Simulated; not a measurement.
Kinetic energies: the exact non-interacting value of the Kohn-Sham orbitals and orbital-free approximations, in hartree. Species: Mg11+ 1s1; He+ 1s1; Co15+ [Ne] 3s2. Method: non-relativistic Kohn-Sham, LDA (Slater exchange, Perdew-Wang correlation), spin-polarised, spherical densities, point nucleus; computed with a radial shooting solver on a logarithmic mesh with Libxc functionals. Every spin shell is full or empty, so the densities are truly spherical. Functionals are evaluated on that one density, not self-consistently.

functional      Mg11+      He+    Co15+
exact         71.4819  1.92380  1272.20
Thomas-Fermi   65.568   1.7583   1185.6
TF + vW        137.05   3.6821   1907.9
TF + vW/9      73.510   1.9721   1265.8
TF + vW/5      79.864   2.1431   1330.0
APBEK          73.029   1.9600   1276.2
Perdew 92      73.526   1.9725   1266.0
Thakkar        73.281   1.9668   1271.0
Pearson        69.870   1.8751   1255.0
PG1            111.09   2.9796   1562.6

Run times: 3 timed runs behind this needed 0.07 to 0.16 s of wall time each, on one thread (processor not recorded).
